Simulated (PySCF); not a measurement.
# Computed vibrations of Pr(CH3)3

Pr(CH3)3 (singlet in the valence; each metal's 4f electrons, 2 of them, lie in its core potential, out of spins and levels). PySCF 2.14.0, RKS PBE0, Pr lcecp-1-SVP with ECP48, C def2-SVP, H def2-SVP; non-relativistic Hamiltonian with scalar-relativistic core potentials where named; density fitting; no spin-orbit coupling. Central differences of gradients.

```xyz
13

Pr    0.0000    0.0000    0.0000
C     2.4797   -0.0215    0.0000
H     2.8986    0.5126   -0.8789
H     2.8986    0.5126    0.8789
H     2.9498   -1.0247    0.0000
C    -1.2213    2.1582    0.0000
H    -1.8932    2.2540   -0.8789
H    -1.8932    2.2540    0.8789
H    -0.5874    3.0669    0.0000
C    -1.2584   -2.1367    0.0000
H    -1.0054   -2.7666   -0.8789
H    -1.0054   -2.7666    0.8789
H    -2.3623   -2.0422    0.0000
```

Run from Python with OMP_NUM_THREADS=2. Where DIIS fails, smearing, a level shift and second-order steps follow.
It took 100 s on 2 threads of Arm Neoverse V1, on a shared host.

(1) What are the harmonic wavenumbers and infrared intensities?

(2) Is this a minimum?

An lcecp potential fixes the number of 4f electrons, so in runs with it no electron can move into or out of that shell.

Answers

(1) Modes are labelled in C3h; negative numbers are unstable modes, those under 60 cm⁻¹ near the noise; a finer grid moves soft modes by up to 10 cm⁻¹.
| cm⁻¹ | km/mol | symmetry |
| --- | --- | --- |
| -99 | – | a'' |
| -29 | – | e'' |
| -29 | – | e'' |
| -23 | – | a'' |
| 100 | 0.8 | e' |
| 100 | 0.8 | e' |
| 296 | 109.0 | a'' |
| 308 | 0.0 | e'' |
| 308 | 0.0 | e'' |
| 333 | 0.0 | a' |
| 378 | 81.5 | e' |
| 378 | 81.5 | e' |
| 407 | 0.0 | a' |
| 488 | 89.1 | e' |
| 488 | 89.1 | e' |
| 1142 | 16.0 | e' |
| 1142 | 16.0 | e' |
| 1146 | 0.0 | a' |
| 1404 | 4.4 | e' |
| 1404 | 4.4 | e' |
| 1404 | 0.0 | a' |
| 1407 | 4.3 | a'' |
| 1409 | 0.0 | e'' |
| 1409 | 0.0 | e'' |
| 2978 | 14.8 | e' |
| 2978 | 14.8 | e' |
| 2979 | 0.0 | a' |
| 3059 | 0.0 | e'' |
| 3059 | 0.0 | e'' |
| 3060 | 95.9 | a'' |
| 3082 | 0.0 | a' |
| 3083 | 34.3 | e' |
| 3083 | 34.3 | e' |

(2) No: 3 unstable (and 1 more above −25 cm⁻¹, within the noise); the lowest moves the atoms so:
```
Pr   0.00  0.00 -0.06
C    0.00  0.00  0.19
H   -0.02 -0.23  0.03
H    0.02  0.23  0.03
H    0.00  0.00  0.43
C    0.00  0.00  0.19
H    0.21  0.10  0.03
H   -0.21 -0.10  0.03
H    0.00  0.00  0.43
C    0.00  0.00  0.19
H   -0.19  0.13  0.03
H    0.19 -0.13  0.03
H    0.00  0.00  0.43
```
